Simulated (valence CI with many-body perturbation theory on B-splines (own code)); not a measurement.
**Run record, At XIII**

Method: valence CI with perturbative core correlation (CI+MBPT): five valence electrons over a frozen Dirac-Fock core [Xe] 4f14, radial functions for each j: 7 s, 7 p, 8 d, 6 f, 4 g, 1 h, with the one-electron correlation potential Σ1 (screened to all orders), the two-electron term Σ2, the three-electron term Σ3, Breit, model QED; selected single and double excitations, second order for the rest, scaled by the run's own slope (own B-spline code, finite nucleus).

Command, and the settings that its task file holds:

```sh
python run_cv.py task.json out
```

```
atom At  Z=85  mass_number=210  rms_radius_fm=5.5391
core [Xe] 4f14
valence 5d5
avg = 1
basis = M
beyond = 1
breit = 1
cap = 32000
capref = 2200
cscale = 1
de = 0.0
dress = 0
eps = 2e-08
extrap = 1
h = 0.27
hh = 1
l2 = 3
lcore = 6
maxit = 60
n2 = 5
natural = 1
nlev = 190
nno = [4, 4, 5, 4, 3, 1]
nroot = 40
nsp = [3, 3, 3, 2, 1, 0]
pt2 = 1
qed = 1
rpa = 1
s1 = 1
s2 = 1
s3 = 1
screen = 1
tol = 2e-05
whole = 1
```

It took 26 min on 1 thread of Intel(R) Xeon(R) Processor @ 2.30GHz, with other jobs on the host.

Log. The first blocks belong to the next ion, which gives the ionisation energy. Fields: 2J, parity (1 odd), roots, reference size, generating configurations, candidates as configurations/state functions, variational space P, stored matrix elements, Davidson steps; e2 is the range of second-order energies in hartree. The first line gives the box (bohr), its intervals, the orbitals and the steps of their self-consistent field. Window is the range of levels sought, series limit the energy at which the first omitted orbital would enter, core excitation an estimate of the first excitation out of the core, left out the lowest levels not solved, and shifts from estimates the range by which levels moved from their first estimate, all in cm⁻¹.

```
rmax 12.1 intervals 62 orbitals 59 references ['5d5', '5d4 6s', '5d4 6p', '5d4 5f'] scf 6 t 2.5
2J=0 par=0 roots 2 ref 7 generators 4 cand 2416/4473 P 1370/2567 nnz 1.3e+06 it 5
2J=0 par=0 roots 2 ref 7 generators 14 cand 13135/34156 P 2310/4877 nnz 2.9e+06 it 5
   second order: generators 36 cand 31900/86022 e2 -0.00005 -0.00003
reference levels 1766, estimated 793, window 704623 1/cm; series limit 1367523, core excitation 571237
2J=5 par=0 roots 25 ref 154 generators 30 cand 30110/935430 P 535/6574 nnz 7.6e+06 it 8
2J=5 par=0 roots 25 ref 154 generators 79 cand 63278/2032292 P 2273/30732 nnz 1.1e+08 it 9
   second order: generators 201 cand 125540/4761949 e2 -0.00608 -0.00189
2J=7 par=0 roots 21 ref 151 generators 29 cand 30131/1012780 P 467/6373 nnz 7.7e+06 it 8
2J=7 par=0 roots 21 ref 151 generators 74 cand 67155/2439771 P 1913/29549 nnz 1.1e+08 it 10
   second order: generators 173 cand 120248/4746274 e2 -0.01340 -0.00299
2J=3 par=0 roots 20 ref 124 generators 31 cand 33544/763936 P 624/6390 nnz 6.7e+06 it 7
2J=3 par=0 roots 20 ref 124 generators 80 cand 63125/1512226 P 2865/31990 nnz 1.2e+08 it 10
   second order: generators 195 cand 127954/3445010 e2 -0.00356 -0.00147
2J=11 par=0 roots 8 ref 94 generators 23 cand 32051/921023 P 586/6394 nnz 7.6e+06 it 7
2J=11 par=0 roots 8 ref 94 generators 50 cand 53467/1643044 P 2422/30035 nnz 1.1e+08 it 9
   second order: generators 130 cand 113267/4046526 e2 -0.00479 -0.00168
2J=9 par=0 roots 15 ref 131 generators 28 cand 35393/1070611 P 520/6369 nnz 7.3e+06 it 11
2J=9 par=0 roots 15 ref 131 generators 69 cand 62606/2106628 P 2133/30587 nnz 1.2e+08 it 9
   second order: generators 170 cand 123887/4792857 e2 -0.00763 -0.00264
2J=1 par=0 roots 14 ref 72 generators 30 cand 35242/429353 P 1065/6400 nnz 5.4e+06 it 7
2J=1 par=0 roots 14 ref 72 generators 76 cand 63101/847906 P 4770/31996 nnz 9.1e+07 it 8
   second order: generators 195 cand 134212/1941036 e2 -0.00157 -0.00038
2J=13 par=0 roots 4 ref 62 generators 13 cand 26236/671808 P 713/6390 nnz 6.8e+06 it 7
2J=13 par=0 roots 4 ref 62 generators 38 cand 48863/1273427 P 2959/31992 nnz 1.2e+08 it 9
   second order: generators 95 cand 103531/3255509 e2 -0.00256 -0.00096
2J=1 par=1 roots 19 ref 95 generators 26 cand 31106/390759 P 926/6398 nnz 5.4e+06 it 11
2J=1 par=1 roots 19 ref 95 generators 89 cand 77456/1142269 P 3779/31997 nnz 8.3e+07 it 12
   second order: generators 200 cand 139328/2156372 e2 -0.00377 -0.00067
2J=3 par=1 roots 31 ref 162 generators 29 cand 35075/796376 P 655/8056 nnz 1e+07 it 10
...
2J=15 par=1 roots 7 ref 20 generators 32 cand 48109/1229046 P 2183/30146 nnz 1.2e+08 it 9
   second order: generators 85 cand 94406/2767116 e2 -0.00329 -0.00180
2J=17 par=1 roots 4 ref 6 generators 5 cand 7304/111376 P 672/6397 nnz 7.2e+06 it 4
2J=17 par=1 roots 4 ref 6 generators 20 cand 31656/801529 P 2480/30851 nnz 1.4e+08 it 9
   second order: generators 55 cand 58909/1542016 e2 -0.00111 -0.00088
2J=19 par=1 roots 2 ref 2 generators 2 cand 2961/30894 P 784/6288 nnz 8.1e+06 it 4
2J=19 par=1 roots 2 ref 2 generators 17 cand 28085/552420 P 2833/28429 nnz 1.4e+08 it 6
   second order: generators 41 cand 50301/1045833 e2 -0.00019 -0.00019
left out: unestimated 798218, estimated 740970, shifts from estimates -398 to 545
operators 9.0
```

The Davidson iterations converged.

No measured levels were compared; by estimate terms of the open shell hold to 2 to 4 % of their energy, and close levels can change places. Among the levels kept, up to 970 cm⁻¹ of a level comes from second order outside the variational space, and about a tenth of that is noise between levels of different J, which matters for small intervals. Excitations out of the core, of the other parity, are not computed and may begin above about 56.7 eV (a cautious bound); beyond it only levels of the ground parity were kept, without lifetimes.

```
Valence energy                            : -52.83934 hartree
Ionisation energy                         : 236.55 eV (NIST: 236 ± 3 eV (theoretical))
Reference configurations for the orbitals : 5d5, 5d4 6s, 5d4 6p, 5d4 5f
Radial orbitals                           : 59
Box radius                                : 12.06 bohr
Largest variational space                 : 31997
Lowest levels                             : (5d3/2^4 5d5/2) J=5/2 0.0, (5d3/2^3 5d5/2^2) J=5/2 [a] 26229, (5d3/2^3 5d5/2^2) J=7/2 [a] 42419, (5d3/2^3 5d5/2^2) J=3/2 [a] 43994, (5d3/2^3 5d5/2^2) J=11/2 45933, (5d3/2^3 5d5/2^2) J=9/2 49964, (5d3/2^3 5d5/2^2) J=5/2 [b] 51542, (5d3/2^3 5d5/2^2) J=1/2 54405, (5d3/2^3 5d5/2^2) J=7/2 [b] 60862, (5d3/2^2 5d5/2^3) J=5/2 [a] 68596, (5d3/2^3 5d5/2^2) J=3/2 [b] 75049, (5d3/2^2 5d5/2^3) J=7/2 [a] 75703, (5d3/2^2 5d5/2^3) J=11/2 78182, (5d3/2^2 5d5/2^3) J=9/2 [a] 80920 cm⁻¹
```

Levels are named by their leading jj configuration (3d3/2^4 stands for four electrons in 3d with j = 3/2), which in mixed levels can hold well under half, so a name can repeat and another be missing. Letters in brackets count levels of one name in rising energy.
